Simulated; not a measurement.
Saddle point of CH₈AlFO, singlet (CH₅Al ([CH3][AlH2]) + H₂O + HF → AlH₂F ([F][AlH2]) + CH₄ + H₂O; bonds formed: C2–H7, H5–O8; dative contacts that become bonds: Al1–F6; bonds broken: Al1–C2, H5–F6, H7–O8), PBE0-D4/def2-TZVP structure:

```
12
angstrom
Al -0.6902 -1.1134 0.1430
C 0.9621 -0.0720 0.8398
H -0.3102 -1.7702 -1.2676
H -1.2599 -1.9615 1.3561
H -1.1126 1.0683 -0.7912
F -1.8854 0.1682 -0.2887
H 0.3917 0.8850 -0.3520
O -0.1623 1.5598 -0.9940
H 0.7451 0.4254 1.7887
H 1.4191 -1.0414 1.0891
H 1.8091 0.4626 0.3865
H 0.0934 1.3891 -1.9096
```

Energies are electronic, without zero-point energy. Barriers and step energies count from the start structure reached by relaxing down the imaginary mode; all methods use the PBE0-D4 structures, on which another method's saddle can fall below an end. Basis: def2-TZVPP, with def2-QZVPP for the basis limit; cores frozen in the correlated methods. B3LYP uses VWN-RPA correlation. Extrapolation: Hartree–Fock as exp(−7.88 √X), correlation as X^−2.97.

| method | barrier (eV) | step energy (eV) |
| --- | --- | --- |
| SPW92 | ? | -0.759 |
| PBE-D4 | 0.081 | -1.059 |
| BLYP-D4 | 0.173 | -1.217 |
| r2SCAN-D4 | 0.108 | -1.114 |
| B97M-V | 0.257 | -1.209 |
| PBE0-D4 | 0.163 | -1.080 |
| B3LYP-D4 | 0.227 | -1.215 |
| r2SCAN0-D4 | 0.177 | -1.122 |
| BHLYP-D4 | 0.327 | -1.257 |
| CAM-B3LYP-D4 | 0.223 | -1.178 |
| wB97X-V | 0.245 | -1.180 |
| wB97M-V | 0.245 | -1.173 |
| B2PLYP | 0.253 | -1.229 |
| PBE-QIDH | ? | -1.126 |
| RPA on PBE | 0.297 | -1.181 |
| HF | 0.608 | -1.471 |
| MP2 | ? | -1.184 |
| CCSD | 0.341 | -1.225 |
| CCSD(T) | 0.286 | -1.178 |

Problem. Fill in the withheld barriers. (An estimate is asked for; the value comes from the calculation.)

Solution. The calculation gives: PBE-QIDH 0.221; MP2 0.238; SPW92 -0.128 eV. Each is the energy of the saddle less that of the start structure, by the same method.

For comparison, the barrier by CCSD(T) at an estimated basis limit (MP2 extrapolated from triple and quadruple zeta, plus CCSD(T) − MP2 in triple zeta) is 0.267 eV.

T1 diagnostic: at most 0.011. The start structure is not quite a true minimum (one mode of 28i cm⁻¹).

Labels in which every atom is bracketed show which atoms are joined, not bond orders.

For scale, one of the runs: CCSD(T)/def2-TZVPP, 247 basis functions (an equivalent command: `dft run in.yaml --threads 4`). The run took 2.2 min on 4 CPU threads (shared host), with 5.2 GiB of host memory at its peak.
